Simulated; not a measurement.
Isolated molecules relaxed with PBE0-D4/def2-TZVP; ΔE leaves out vibrations. CCSD(T)/CBS adds triple-zeta CCSD(T) − MP2 to the extrapolated MP2 energy (def2 sets, frozen cores). This one scheme is used for every species. Functionals use def2-TZVPP. HSE06 is defined as in plane-wave codes. One conformer a species, not always the lowest.

Reaction (hydrogenolysis of a C–Cl bond): `OBC(F)Cl` + H₂ → `OBCF` + HCl

`OBC(F)Cl`:

```xyz
8

O     1.689    0.055   -0.346
B     0.614    0.508    0.314
C    -0.824   -0.055   -0.060
F    -0.783   -0.820   -1.202
Cl   -1.286   -1.093    1.319
H     1.462   -0.583   -1.033
H     0.751    1.314    1.183
H    -1.625    0.676   -0.175
```

H₂:

Cartesian coordinates in Å:
```
H 0.314 0.171 0.109
H -0.314 -0.171 -0.109
```

`OBCF`:

Cartesian coordinates in Å:
```
O -1.485 -0.381 0.494
B -0.410 -0.324 -0.323
C 0.847 0.453 0.213
F 1.900 0.454 -0.692
H -2.226 -0.865 0.122
H -0.422 -0.845 -1.405
H 1.205 0.012 1.153
H 0.591 1.496 0.439
```

HCl:

Z-matrix (Å, degrees):
```
Cl
H 1 1.279
```

Question: Is it downhill or uphill in electronic energy at CCSD(T)/CBS, and by how much? (An estimate is asked.)

Answer: Computed: Downhill: ΔE = -64.9 kJ/mol.

Question: What do these levels give: B97M-V, ωB97X-V, r2SCAN0, HSE06, BHLYP, LC-ωPBE, HF/def2-SVP, MP2/def2-SVP, HF/def2-TZVPP, CCSD/def2-TZVPP, MP2/def2-QZVPP, SCS-MP2/def2-QZVPP? (Best estimate.)

Answer: Computed: B97M-V -67.6, ωB97X-V -64.3, r2SCAN0 -65.6, HSE06 -67.4, BHLYP -78.8, LC-ωPBE -73.5, HF/def2-SVP -96.1, MP2/def2-SVP -66.5, HF/def2-TZVPP -91.6, CCSD/def2-TZVPP -74.5, MP2/def2-QZVPP -61.8, SCS-MP2/def2-QZVPP -66.3 kJ/mol.

Largest T1 diagnostic among the species: 0.013.

From PBE to PBE0 (25 % exact exchange), in def2-TZVPP and without D4, ΔE moves by −9.5 kJ/mol. In def2-TZVPP, CCSD(T) changes the Hartree–Fock value by +24.7 kJ/mol (the triples alone add +7.6 kJ/mol) and MP2 changes it by +28.8 kJ/mol. The D4 term adds +8.2 kJ/mol with B3LYP and +4.3 kJ/mol with PBE0; it sums over pairs of atoms, weighted by their polarisabilities, and B3LYP, whose exchange is more repulsive, gets the larger term.

B3LYP here is the variant with VWN-RPA as its local correlation; programs differ in this.

Wall times of runs on species here (2 to 8 atoms): CCSD(T)/def2-QZVPP single point (2 runs), 0.15 to 0.95 s each; PBE0-D4/def2-TZVPP single point (4 runs), 0.05 to 3.6 s each; wB97X-V/def2-TZVPP single point (4 runs), 0.15 to 10 s each; B97M-V/def2-TZVPP single point (4 runs), 0.15 to 12 s each; MP2/def2-QZVPP single point (2 runs), 16 to 22 s each; PBE0-D4/def2-TZVP vibrational analysis (4 runs), 0.15 s to 2.3 min each. They ran on 2 threads of Arm Neoverse V1 (where recorded). Some hosts were shared, so the times are rough. The program was a development build.
